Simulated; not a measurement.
## Reading a saddle point

A first-order saddle point of CH$_{9}$NSn, singlet, PBE0-D4/def2-TZVP, with one imaginary mode of 1425i cm⁻¹:

Sn1  (-1.434, 0.527, -0.363)
H2  (-0.172, 1.783, 1.023)
H3  (-1.868, -0.934, -1.199)
H4  (-2.728, 0.894, 0.677)
H5  (-1.017, 1.655, -1.564)
H6  (0.274, 0.786, 1.062)
N7  (0.285, -0.379, 0.619)
C8  (1.422, -0.744, -0.216)
H9  (0.049, -1.118, 1.277)
H10  (1.751, 0.144, -0.765)
H11  (1.175, -1.523, -0.943)
H12  (2.262, -1.091, 0.390)
(Å)

Computed with an electronic-structure code (basis: def2-TZVPP and def2-QZVPP); correlated methods freeze the cores. Filled d shells of the heavier atoms are correlated. Core potentials replace the inner electrons of the atoms past krypton. The def2 sets are not built for correlating such inner shells, so the correlated values are less sure here. Extrapolation: Hartree–Fock as exp(−7.88 √X), correlation as X^−2.97.

(1) Which contacts change along the imaginary mode, and what lies on either side? (A judgement: the text doesn't fix the answer.)

(2) Which side is lower, and how far does the saddle lie above each? (To be estimated.)

T1 diagnostic: at most 0.014.

Answers

(1) Computed: The step is CH₅N ([CH3][NH2]) + SnH₄ → CH₇NSn ([CH3][NH][SnH3]) + H₂, with the molecules in contact on both sides. Shortening one way: Sn1–N7, H2–H6; lengthening the same way: Sn1–H2, H6–N7.
```csv
pair,one side (Å),saddle (Å),other side (Å)
Sn1–N7,3.01,2.18,2.03
H2–H6,3.19,1.09,0.75
Sn1–H2,1.70,2.26,4.55
H6–N7,1.01,1.25,2.56
```

(2) Computed: The side with Sn1–H2, H6–N7 short is lower by 0.434 eV; the saddle lies 1.899 eV above it and 1.466 eV above the other (CCSD(T) at an estimated basis limit (MP2 extrapolated from triple and quadruple zeta, plus CCSD(T) − MP2 in triple zeta); electronic energies).

Labels in which every atom is bracketed show which atoms are joined, not bond orders.

For scale, one of the runs: CCSD(T)/def2-TZVPP, 238 basis functions, launched by `dft run in.yaml --threads 4 --pin off --events-out ev --progress --plain --max-ram 9574MiB`. Hardware: 4 CPU threads of an Intel Xeon, shared host. Wall time 2.8 min; peak host memory 5 GiB.
